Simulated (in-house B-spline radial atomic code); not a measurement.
Whole-atom quantities along the 66-electron series, configuration 1s2 2s2 2p6 3s2 3p6 3d10 4s2 4p6 4d10 4f14 5s2 5p1/2(2) 5p3/2(2). Breit and QED terms are first order and not part of the total energy; the density at the nucleus is averaged over the nuclear charge. Computed with an all-electron radial atomic-structure program (B-spline basis): Dirac-Hartree-Fock, jj configuration that fills j = l - 1/2 first, finite nuclei.

```json
{"ion": "At19+", "Z": "85", "E/Z² (Eh)": "-3.1532", "Σ<r²> (bohr²)": "10.506", "n(0)/Z³ (bohr⁻³)": "5.1041", "Lamb diamagnetic shielding (ppm)": "11884.2", "repulsion over attraction": "0.12742", "Breit energy (eV)": "746.65", "self-energy (eV)": "660.63", "vacuum polarisation (eV)": "-139.97"}
{"ion": "Rn20+", "Z": "86", "E/Z² (Eh)": "-3.1716", "Σ<r²> (bohr²)": "10.024", "n(0)/Z³ (bohr⁻³)": "5.2755", "Lamb diamagnetic shielding (ppm)": "12106.6", "repulsion over attraction": "0.12602", "Breit energy (eV)": "778.34", "self-energy (eV)": "693.21", "vacuum polarisation (eV)": "-149.01"}
{"ion": "Fr21+", "Z": "87", "E/Z² (Eh)": "-3.19", "Σ<r²> (bohr²)": "9.5754", "n(0)/Z³ (bohr⁻³)": "5.5246", "Lamb diamagnetic shielding (ppm)": "12332.6", "repulsion over attraction": "0.12461", "Breit energy (eV)": "811.11", "self-energy (eV)": "727.26", "vacuum polarisation (eV)": "-158.75"}
{"ion": "Ra22+", "Z": "88", "E/Z² (Eh)": "-3.2085", "Σ<r²> (bohr²)": "9.1574", "n(0)/Z³ (bohr⁻³)": "5.7772", "Lamb diamagnetic shielding (ppm)": "12561.9", "repulsion over attraction": "0.12321", "Breit energy (eV)": "844.93", "self-energy (eV)": "762.82", "vacuum polarisation (eV)": "-169.1"}
{"ion": "Ac23+", "Z": "89", "E/Z² (Eh)": "-3.2269", "Σ<r²> (bohr²)": "8.767", "n(0)/Z³ (bohr⁻³)": "6.0875", "Lamb diamagnetic shielding (ppm)": "12794.9", "repulsion over attraction": "0.12181", "Breit energy (eV)": "879.87", "self-energy (eV)": "799.99", "vacuum polarisation (eV)": "-180.21"}
{"ion": "Th24+", "Z": "90", "E/Z² (Eh)": "-3.2454", "Σ<r²> (bohr²)": "8.4017", "n(0)/Z³ (bohr⁻³)": "6.3203", "Lamb diamagnetic shielding (ppm)": "13030.6", "repulsion over attraction": "0.12042", "Breit energy (eV)": "915.87", "self-energy (eV)": "838.79", "vacuum polarisation (eV)": "-191.79"}
{"ion": "Pa25+", "Z": "91", "E/Z² (Eh)": "-3.2639", "Σ<r²> (bohr²)": "8.0591", "n(0)/Z³ (bohr⁻³)": "6.6902", "Lamb diamagnetic shielding (ppm)": "13271.2", "repulsion over attraction": "0.11903", "Breit energy (eV)": "953.1", "self-energy (eV)": "879.38", "vacuum polarisation (eV)": "-204.44"}
{"ion": "U26+", "Z": "92", "E/Z² (Eh)": "-3.2824", "Σ<r²> (bohr²)": "7.7374", "n(0)/Z³ (bohr⁻³)": "6.922", "Lamb diamagnetic shielding (ppm)": "13514.3", "repulsion over attraction": "0.11766", "Breit energy (eV)": "991.41", "self-energy (eV)": "921.78", "vacuum polarisation (eV)": "-217.47"}
{"ion": "Np27+", "Z": "93", "E/Z² (Eh)": "-3.3011", "Σ<r²> (bohr²)": "7.4346", "n(0)/Z³ (bohr⁻³)": "7.3583", "Lamb diamagnetic shielding (ppm)": "13763.2", "repulsion over attraction": "0.11627", "Breit energy (eV)": "1031.09", "self-energy (eV)": "966.21", "vacuum polarisation (eV)": "-231.89"}
{"ion": "Pu28+", "Z": "94", "E/Z² (Eh)": "-3.3197", "Σ<r²> (bohr²)": "7.1493", "n(0)/Z³ (bohr⁻³)": "7.6219", "Lamb diamagnetic shielding (ppm)": "14014.5", "repulsion over attraction": "0.11491", "Breit energy (eV)": "1071.87", "self-energy (eV)": "1012.65", "vacuum polarisation (eV)": "-246.66"}
{"ion": "Am29+", "Z": "95", "E/Z² (Eh)": "-3.3384", "Σ<r²> (bohr²)": "6.8801", "n(0)/Z³ (bohr⁻³)": "8.0119", "Lamb diamagnetic shielding (ppm)": "14271.3", "repulsion over attraction": "0.11354", "Breit energy (eV)": "1114.04", "self-energy (eV)": "1061.26", "vacuum polarisation (eV)": "-262.73"}
{"ion": "Cm30+", "Z": "96", "E/Z² (Eh)": "-3.3573", "Σ<r²> (bohr²)": "6.6256", "n(0)/Z³ (bohr⁻³)": "8.517", "Lamb diamagnetic shielding (ppm)": "14533.9", "repulsion over attraction": "0.11217", "Breit energy (eV)": "1157.62", "self-energy (eV)": "1112.13", "vacuum polarisation (eV)": "-280.18"}
```

Problem. With what power of Z does the column «Σ<r²> (bohr²)» change over this range?

Solution. A fit of the logarithm of its size against log Z from Z = 85 to 96 has slope -3.78. Unscreened non-relativistic hydrogenic orbitals would give -2.

Time and hardware: 12 timed runs behind this took 0.66 to 1.2 s of wall time each (median 0.91 s), on one thread (processor not recorded).
